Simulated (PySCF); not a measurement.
1-fluoro-1-methoxyethene (C3H5FO), SMILES C=C(F)OC. Atoms are numbered in the order given.

```xyz
10

C     -0.5295    -1.8042     0.0000
C     -0.0399    -0.5611     0.0000
F      1.2806    -0.3261     0.0000
O     -0.7728     0.5548     0.0000
C     -0.1039     1.8101     0.0000
H     -1.6078    -1.9552     0.0000
H      0.1556    -2.6500     0.0000
H     -0.8971     2.5671     0.0000
H      0.5233     1.9333     0.8972
H      0.5233     1.9333    -0.8972
```

Geometry optimised at r2SCAN-D4/def2-SVP. A frequency run showed that this geometry is not a minimum. The values are those of a single conformer.

Two levels are set side by side: PBE/pcSseg-1 (PySCF) and KT2/pcSseg-1 (PySCF). GIAO shifts against CFCl3 (¹⁹F), H2O (¹⁷O), TMS (¹H), TMS (¹³C) at the same level; non-relativistic, no solvent, atoms listed together averaged. Differences are taken from unrounded values.

| quantity | KT2 | PBE | PBE minus KT2 |
|---|---|---|---|
| δ(¹³C) of C1 (ppm) | 56.2 | 61.2 | 5.0 |
| δ(¹³C) of C2 (ppm) | 165.6 | 172.1 | 6.5 |
| δ(¹⁹F) of F3 (ppm) | -123.6 | -111.9 | 11.7 |
| δ(¹⁷O) of O4 (ppm) | 110.5 | 118.3 | 7.8 |
| δ(¹³C) of C5 (ppm) | 55.7 | 56.8 | 1.1 |
| δ(¹H) of H6, H7 (ppm) | 3.63 | 3.71 | 0.08 |

Rough cost on one machine, each run with all the roots and properties that it gave: KT2 against PBE within a factor of 2.
